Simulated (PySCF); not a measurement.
**How the electrostatic solvation energy scales with the dielectric constant**

System: H7FN2Si2, singlet, geometry from GFN2-xTB. Level: B3LYP/6-31G run with PySCF. Sums are taken with unrounded values, so a last digit can differ.

IEF-PCM at a fixed geometry gives E(solvent) - E(gas) = -7.07 kcal/mol in dimethylsulfoxide (ε = 46.826). Other solvents: dichloromethane (ε = 8.93), tetrahydrofuran (ε = 7.4257), n-hexane (ε = 1.8819).

Question: Estimate the other solvents by scaling with f(ε) = (ε - 1)/(2ε + 1) (Onsager, for a dipole).

Answer: f = 0.4842 for dimethylsulfoxide; each estimate is -7.07 × f(ε)/0.4842.
| solvent | f(ε) | estimate (kcal/mol) | IEF-PCM run (kcal/mol) |
|---|---|---|---|
| dichloromethane | 0.4205 | -6.14 | -6.05 |
| tetrahydrofuran | 0.4054 | -5.92 | -5.82 |
| n-hexane | 0.1851 | -2.70 | -2.55 |
The scaling leaves out higher multipoles, the cavity's shape and the solute's polarisation. Cavity and dispersion terms are in neither column.
